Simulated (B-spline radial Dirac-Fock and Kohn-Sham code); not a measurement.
# Electron momentum distribution of Am³⁷⁺: Compton profiles

System: the Am³⁷⁺ ion, configuration [Kr] 4d10 4f12.

Input file task.json (cfg lists n, l and occupation; rrms is the nuclear radius in fm):

```json
{"items": [{
  "Z": 95,
  "q": 37,
  "cfg": [[1, 0, 2], [2, 0, 2], [2, 1, 6], [3, 0, 2], [3, 1, 6], [3, 2, 10], [4, 0, 2], [4, 1, 6], [4, 2, 10], [4, 3, 12]],
  "A": 243,
  "rrms": 5.9048,
  "do": ["scatter"],
  "s": [0.0, 0.05, 0.1, 0.15, 0.2, 0.25, 0.3, 0.35, 0.4, 0.45, 0.5, 0.6, 0.7, 0.8, 0.9, 1.0, 1.1, 1.2, 1.4, 1.6, 1.8, 2.0, 2.5, 3.0, 3.5, 4.0, 5.0, 6.0],
  "pz": [0, 0.1, 0.14, 0.2, 0.29, 0.41, 0.58, 0.83, 1.2, 1.7, 2.4, 3.4, 4.8, 6.8, 9.7, 14.0, 20.0, 28.0, 40.0, 56.0, 80.0],
  "hv_scatter": [2000, 8047.8, 10000, 17479.3, 30000, 50000, 100000, 500000]
}]}
```

Run with: `python xray_run.py task.json out`

Method: the impulse approximation on configuration-average Dirac-Fock orbitals. Computed with a B-spline atomic structure program. pz is in atomic units of momentum; subshell profiles are per electron, for a selection of subshells; open shells are spread over both j values by their weights.

| pz | J total | J 3p3/2 | J 4d3/2 | J 4d5/2 | J 4f7/2 |
| --- | --- | --- | --- | --- | --- |
| 0 | 2.386 | 0.0362 | 0.0534 | 0.0549 | 0.0419 |
| 0.58 | 2.381 | 0.0362 | 0.0534 | 0.0549 | 0.0419 |
| 0.83 | 2.375 | 0.0362 | 0.0534 | 0.0549 | 0.0419 |
| 1.2 | 2.364 | 0.0362 | 0.0534 | 0.0549 | 0.0419 |
| 1.7 | 2.341 | 0.0362 | 0.0534 | 0.0548 | 0.0419 |
| 2.4 | 2.295 | 0.0362 | 0.0533 | 0.0547 | 0.0419 |
| 3.4 | 2.198 | 0.0359 | 0.0526 | 0.0539 | 0.0418 |
| 4.8 | 2.000 | 0.0349 | 0.0492 | 0.0501 | 0.0412 |
| 6.8 | 1.624 | 0.0320 | 0.0377 | 0.0374 | 0.0378 |
| 9.7 | 1.093 | 0.0247 | 0.0170 | 0.0159 | 0.0268 |
| 14 | 0.6148 | 0.0124 | 0.00358 | 0.00336 | 0.0112 |
| 20 | 0.3177 | 0.00333 | 0.00236 | 0.00246 | 0.00256 |
| 28 | 0.1531 | 0.00159 | 0.00147 | 0.00139 | 0.000354 |
| 40 | 0.06324 | 0.00130 | 0.000363 | 0.000308 | 2.45e-05 |
| 56 | 0.02540 | 0.000522 | 5.31e-05 | 3.98e-05 | 1.28e-06 |
| 80 | 0.009513 | 0.000106 | 4.64e-06 | 2.91e-06 | < 1e-6 |

J(0) = 2.386. The 4d5/2 subshell gives the largest part, 14 %.

Mean momentum ⟨p⟩ by subshell (a.u.): 1s1/2 119, 2s1/2 42.1, 2p1/2 54.5, 2p3/2 42.9, 3s1/2 20.8, 3p1/2 24.7, 3p3/2 21.3, 3d3/2 25.6, 3d5/2 24.6, 4s1/2 11.4, 4p1/2 12.8, 4p3/2 11.5, 4d3/2 13.0, 4d5/2 12.6, 4f5/2 14.0, 4f7/2 13.8.
